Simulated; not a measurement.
Values are calculated unless marked as measured or tabulated.
Es LI, 49 electrons, occupied as [Kr] 4d10 5s2 5p1 (not the ground configuration). Code: a radial shooting solver on a logarithmic mesh with Libxc functionals. Model: scalar-relativistic Kohn-Sham, r2SCAN, spin-unpolarised, spherical densities, finite nucleus; meta-GGA in the generalised Kohn-Sham scheme; Fermi nuclear charge, rms radius 5.85 fm (estimated from 0.836 A^(1/3) + 0.57 fm).

Unscreened Slater integrals over Kohn-Sham orbitals (cm^-1). Empty in this configuration: 4f.

integral    value
F0(5p,5p)  386710
F2(5p,5p)  204710
F0(5p,5s)  398490
G1(5p,5s)  263130
F0(5p,4d)  463810
F2(5p,4d)  168480
G1(5p,4d)   46873
G3(5p,4d)   48520
F0(5p,4p)  464140
F2(5p,4p)  168530
G0(5p,4p)   36914
G2(5p,4p)   47699
F0(5p,4f)  470930
F2(5p,4f)  160220
G2(5p,4f)   43708
G4(5p,4f)   43118
F0(5s,5s)  412220
F0(5s,4d)  486580
G2(5s,4d)   58401
F0(5s,4p)  486880
G1(5s,4p)   51244
F0(5s,4f)  494650
G3(5s,4f)   51305
F0(4d,4d)  683790
F2(4d,4d)  347550
F4(4d,4d)  236770
F0(4d,4p)  683470
F2(4d,4p)  348880
G1(4d,4p)  434110
G3(4d,4p)  278050
F0(4d,4f)  706540
F2(4d,4f)  350940
F4(4d,4f)  227560
G1(4d,4f)  347420
G3(4d,4f)  243910
G5(4d,4f)  180530
F0(4p,4p)  685200
F2(4p,4p)  355350
F0(4p,4f)  707120
F2(4p,4f)  355600
G2(4p,4f)  274430
G4(4p,4f)  203700
F0(4f,4f)  748500
F2(4f,4f)  404010
F4(4f,4f)  265700
F6(4f,4f)  195100

Derived for the open shells (J is the average intra-shell exchange parameter used in DFT+U). 5p: J = F2/5 = 40940 cm^-1.

The run behind this took 0.1 s of wall time on one thread (processor not recorded).
